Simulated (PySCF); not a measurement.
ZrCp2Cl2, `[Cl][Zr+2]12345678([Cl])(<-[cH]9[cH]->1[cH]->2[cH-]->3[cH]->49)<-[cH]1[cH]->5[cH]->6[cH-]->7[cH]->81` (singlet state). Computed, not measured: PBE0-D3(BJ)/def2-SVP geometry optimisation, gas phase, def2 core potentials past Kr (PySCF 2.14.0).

```
atom  x, y, z in Å
Zr1    0.6810   -0.0345   -0.0011
C2    -1.3368    0.2296    1.4704
C3    -0.4124    1.2163    1.8785
C4     0.7017    0.5562    2.4630
C5     0.4722   -0.8304    2.3965
C6    -0.7783   -1.0409    1.7587
H7    -2.3079    0.4124    1.0140
H8    -0.5303    2.2941    1.7714
H9     1.5947    1.0416    2.8518
H10    1.1573   -1.6087    2.7253
H11   -1.2381   -2.0081    1.5571
C12   -1.2051   -0.6098   -1.5344
C13   -0.0575   -1.1840   -2.1211
C14    0.8047   -0.1335   -2.5214
C15    0.1736    1.0927   -2.2101
C16   -1.0589    0.8059   -1.5832
H17   -2.0600   -1.1542   -1.1355
H18    0.1519   -2.2479   -2.2135
H19    1.7914   -0.2507   -2.9665
H20    0.5899    2.0838   -2.3780
H21   -1.7817    1.5412   -1.2319
Cl22   2.3128    1.7415   -0.0075
Cl23   2.1932   -1.9228   -0.0041
```

Task: Work out the bond lengths Zr1–C3, Zr1–C5, Zr1–C14, C2–C3, C12–C16 in Å.

Result: For Zr1–C3 the difference vector is (-1.0934, 1.2508, 1.8796) Å, of length 2.5086 Å. Zr1–C3 2.509; Zr1–C5 2.535; Zr1–C14 2.525; C2–C3 1.412; C12–C16 1.424 Å.

Task: What is the repulsion energy of the bare nuclei, Σ ZA·ZB/RAB?

Result: 1688.58 Eh over 253 pairs, with full nuclear charges and distances in bohr; the largest single term is 149.20 Eh (Zr1 with Cl22).

Task: Where is the centre of mass (commonest isotopes), and what is the radius of gyration?

Result: Mass 289.921 u; centre at (0.634, -0.028, -0.002) Å; Rg = √(Σ m r²/M) = 2.092 Å. As Ia + Ib + Ic = 2 Σ m r², the three principal moments sum to 2537.5 u·Å².

Task: How far apart are these pairs, which share no bond: C2···C13, C2···C15, H8···H18, H11···C15?

Result: C2···C13 4.066 Å (2 bonds apart); C2···C15 4.071 Å (2 bonds apart); H8···H18 6.081 Å (4 bonds apart); H11···C15 5.079 Å (3 bonds apart).

Task: Give the dihedral angles C13–Zr1–C5–C6, H17–C12–C16–H21, Cl23–Zr1–C5–C4, C2–Zr1–C13–C12, C3–Zr1–C12–C13, H20–C15–C16–Zr1.

Result: C13–Zr1–C5–C6 -46° (synclinal); H17–C12–C16–H21 0° (synperiplanar); Cl23–Zr1–C5–C4 131° (anticlinal); C2–Zr1–C13–C12 21° (synperiplanar); C3–Zr1–C12–C13 -178° (antiperiplanar); H20–C15–C16–Zr1 -112° (anticlinal). Dihedral signs follow IUPAC: positive where, seen along the central bond, the front bond turns clockwise onto the rear one.

PBE0-D3(BJ)/def2-SVP frequencies: not computed here.

Time and hardware: the PBE0-D3(BJ)/def2-SVP geometry optimisation behind this (23 atoms in its input) took 7 min (wall time) on 2 threads of Intel Xeon Platinum 8375C, with a peak memory of 1.8 GiB. The host was shared, so the time is rough.
